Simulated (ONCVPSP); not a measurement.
thorium, ONCV: configuration errors across variants

Th (Z = 90), optimised norm-conserving Vanderbilt (ONCV), made with ONCVPSP 4.0.1 (PBEsol, fully relativistic). Core [Xe] 4f14 5d10, reference 6s2 6p6 6d2 7s1 (charge +1). Waves: 6s+7s: rc 2.45 bohr, ncon 5, nbas 9, qcut 5 1/bohr, 2 projectors; 6p: rc 2.20 bohr, ncon 4, nbas 8, qcut 3.4 1/bohr, 2 projectors, debl 2.6 Ha; 6d: rc 2.65 bohr, ncon 4, nbas 9, qcut 3.2 1/bohr, 3 projectors, debl 0.5 Ha; f scattering state at 0.21 Ha: rc 2.60 bohr, ncon 4, nbas 7, qcut 3.7 1/bohr, 2 projectors, debl 1 Ha. Local part: polynomial inside 2.00 bohr (lpopt 5, dvloc0 0 Ha). Core correction: polynomial model core, fcfact 0.45.

Open shells are filled in proportion to 2j + 1.

In the f channel the program set the typed energies aside and used -0.346, 0.654 Ha (j = l + 1/2; the other j can differ).

All-electron excitation energies from the reference (eV): (1) 6s2 6p6 6d2 7s2 -6.933; (2) 6s2 6p6 6d2 7s0 12.198; (3) 6s2 6p6 6d1 7s0 30.964; (4) 6s2 6p6 6d1 7s2 -0.716.

2 further variants failed, have other tests or another functional or relativity, and are left out.

A true bound ghost makes a file unfit for plane-wave use even where its test errors are small: the radial tests pick states by their node count and pass the ghost by.

Errors AE − PS in meV (a dash: test not solved or not reliable):

```tsv
change	(1)	(2)	(3)	(4)	bound ghosts	GHOST(+) flags above zero
base	-1.2	-2.1	+1.4	-7.9	none	s, p3/2, d5/2
f: qcut 3	-1.2	-2.1	+1.4	-7.9	none	s, p3/2, d5/2
d: debl 1	-1.2	-2.1	+1.4	-7.9	none	s, p3/2
local potential polynomial inside 2.00 bohr (lpopt 5, dvloc0 8 Ha)	-1.4	-2.1	+1.4	-7.9	s	d5/2
s: qcut 5.5; p: qcut 3.7; d: qcut 3.5; f: qcut 4	-1.1	-1.7	+1.4	-7.1	none	s, p3/2, d5/2
p: qcut 4.7	-1.3	-2.4	+1.0	-7.5	none	s, p3/2, d5/2
```

(1) Give the same row for: s: rc 3.08.

## Answers

(1) -2.1, -4.2, +0.3, -11; bound ghosts: none; GHOST(+) flags above zero: s, p3/2, d5/2.

Cost: 7 timed runs behind this needed 8.3 to 8.5 s of wall time each (median 8.4 s), on one thread (processor not recorded).
